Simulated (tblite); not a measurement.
H6Al2, singlet, geometry from GFN2-xTB (such geometries of metal compounds can be far from the true shape); tblite with GFN1-xTB.

Here is a job for tblite.
```
$ tblite run mol.xyz --method gfn1 --charge 0 --spin 0 --efield 0,0,0.1 --json tblite.json --no-restart

# file mol.xyz
8

Al     1.29340803     0.00694438     0.06286615
Al    -1.29170476    -0.00745144    -0.09136742
H      0.02796464     1.16227899    -0.57720055
H      1.13410454     0.03414778     1.60881325
H      2.68228510     0.00053968    -0.63718582
H      0.03849372    -1.18206371    -0.53486313
H     -1.31765234     0.02049459     1.46253600
H     -2.58733821    -0.02880547    -0.95158324
```

Q: Write the output that tblite gives for this input, abridged.

A: 
```
xTB calculator
 | screened Coulomb repulsion
 | Coulomb electrostatics
 |  * isotropic Klopman-Ohno-Mataga-Nishimoto electrostatics
 |  * onsite third-order electrostatics
 | DFT-D3(BJ) dispersion correction
 | Interactions (1)
 | [1] electric field

halogen bonding energy    0.0000000000000E+00 Eh
repulsion energy          2.2584710446865E-02 Eh
dispersion energy        -1.7957013014320E-03 Eh
interaction energy        0.0000000000000E+00 Eh
number of electrons       1.2000000000000E+01 e
integral cutoff           4.0000000000000E+01 bohr

------------------------------------------------------------
  cycle        total energy    energy error   density error
------------------------------------------------------------
      1     -5.771697895114  -5.7924869E+00   2.3555650E-01
      2     -5.783009675339  -1.1311780E-02   1.3095116E-01
      3     -5.784672806323  -1.6631310E-03   3.3666738E-02
      4     -5.782902441420   1.7703649E-03   4.5592673E-02
      5     -5.785903119138  -3.0006777E-03   4.6245285E-03
      6     -5.785934165721  -3.1046582E-05   6.4122274E-04
      7     -5.785934806316  -6.4059502E-07   1.1426421E-04
      8     -5.785934824784  -1.8468866E-08   1.4147647E-05
------------------------------------------------------------

electronic energy        -5.8067238339299E+00 Eh
total energy             -5.7859348247845E+00 Eh

Post processing:
 | Mayer-Wiberg bond orders

[Info] JSON dump of results written to 'tblite.json'
```
